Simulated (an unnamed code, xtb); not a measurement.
Stretching the O3–H4 bond in FGeHO (SMILES [OH][Ge][F]) (multiplicity 1 held, fragments rigid). Energies count from the point at 0.965 Å.
Geometry at that point (charge 0, multiplicity 1):
```xyz
4

Ge     0.1077    -0.0493     0.4077
F      0.2474     1.3715    -0.6247
O     -0.6085    -1.0965    -0.8575
H     -0.8059    -1.9945    -0.5656
```

Restricted levels (R-, RO-) in cc, def2 and unpolarised 6-31G sets keep to the state of the molecule at rest. Unrestricted levels (U-) break spin symmetry where that is lower. Active spaces are followed from a long bond inwards. Curves can end on different states.

Correlated levels freeze the cores. Filled d and f shells under p-block atoms count as core.

Codes used: the unnamed code with Gaussian orbitals; xtb for the GFN methods. Values without a source in brackets are computed. The GFN methods have no spin term and hold the electronic entropy of 300 K.

| level | energy at R = 3.087 Å (kcal/mol) |
|---|---|
| GFN2-xTB | 133.94 |
| U-HF/cc-pVDZ | 84.36 |
| U-MP2/cc-pVDZ | (withheld) |
| R-CCSD(T)/cc-pVDZ | 104.86 |
| U-CCSD(T)/cc-pVDZ | 113.30 |
| R-CCSDT/cc-pVDZ | 114.14 |
| CASSCF(4,3)/cc-pVDZ | (withheld) |
| FIC-MRCISD on CASSCF(4,3)/cc-pVDZ | 111.82 |
| FIC-MRCISD+Q on CASSCF(4,3)/cc-pVDZ | 113.17 |

At this length restricted CCSD(T) breaks down, as its perturbative triples overshoot on a closed-shell reference: its 104.86 kcal/mol, well below U-CCSD(T), R-CCSDT and FIC-MRCISD+Q, is a failure of the method and not the true energy of the stretched bond.

What belongs in the gaps?


- U-MP2/cc-pVDZ, energy at R = 3.087 Å (kcal/mol): 118.71
- CASSCF(4,3)/cc-pVDZ, energy at R = 3.087 Å (kcal/mol): 99.76

Doubts at one or more of the structures used: a spin-contaminated determinant (U-HF/cc-pVDZ, U-MP2/cc-pVDZ, U-CCSD(T)/cc-pVDZ); other coupled-cluster roots lie near (R-CCSD(T)/cc-pVDZ, R-CCSDT/cc-pVDZ); a restricted determinant that unrestricted orbitals would lower (R-CCSD(T)/cc-pVDZ, R-CCSDT/cc-pVDZ); active orbitals that take no part (CASSCF(4,3)/cc-pVDZ, FIC-MRCISD on CASSCF(4,3)/cc-pVDZ, FIC-MRCISD+Q on CASSCF(4,3)/cc-pVDZ).
